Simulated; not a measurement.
Calculated with an electronic-structure code (gas phase, PBE0-D4/def2-TZVP geometries, no zero-point term in ΔE). CCSD(T)/CBS adds triple-zeta CCSD(T) − MP2 to the extrapolated MP2 energy (def2 sets, frozen cores). This one scheme is used for every species, atoms too. DFT in def2-TZVPP. HSE06 is defined as in plane-wave codes. No spin–orbit coupling; open shells (•) take unrestricted orbitals. Spin–orbit coupling would lower the free atoms: a little for C, F, S; strongly for Sn. Elements past krypton have def2 core potentials. Bonds to Sn are less sure, by a few kJ/mol each and by 10 to 20 or more in all where they break to atoms, as the def2 sets lack core-valence functions. One conformer a species, not always the lowest.

Consider the atomization: `C[S][Sn][F]` → C• + F• + 3 H• + S• + Sn•.

(1) What is ΔE at CCSD(T)/CBS? (Best estimate.)

(2) What do these levels give: PBE0-D4, HSE06-D4, BHLYP-D4, CAM-B3LYP-D4, B2PLYP, BHLYP? (Best estimate.)

Largest T1 diagnostic among the species: 0.016.

Results:

(1) The calculation gave: +577.1 kcal/mol.

(2) Computed: PBE0-D4 573.0, HSE06-D4 573.2, BHLYP-D4 551.2, CAM-B3LYP-D4 573.4, B2PLYP 566.2, BHLYP 545.4 kcal/mol.

At CCSD(T), def2-SVP lies −48.9 kcal/mol from the extrapolated value and def2-TZVPP −21.7 kcal/mol: correlation converges slowly with the basis, and small sets miss more of it in the bonded molecule than in its fragments. From PBE to PBE0 (25 % exact exchange), in def2-TZVPP and without D4, ΔE moves by −16.6 kcal/mol: exact exchange takes away binding that semilocal exchange gives to molecules.

For atomizations the MP2-based limit and the directly extrapolated one differ by several kJ/mol either way, and by 10 to 25 for some Ge, Se and Sn compounds, so smaller differences from it don't rank the levels.

Wall-clock times of runs on species here (7 atoms): PBE0-D4/def2-TZVPP single point, 3.9 s; HSE06-D4/def2-TZVPP single point, 4.2 s; CAM-B3LYP-D4/def2-TZVPP single point, 4.5 s; B3LYP-D4/def2-TZVPP single point, 6 s; PBE0-D4/def2-TZVP relaxation, 37 s; CCSD(T)/def2-TZVPP single point, 2.5 min. They ran on 2 threads (processor not recorded). The program was a development build.
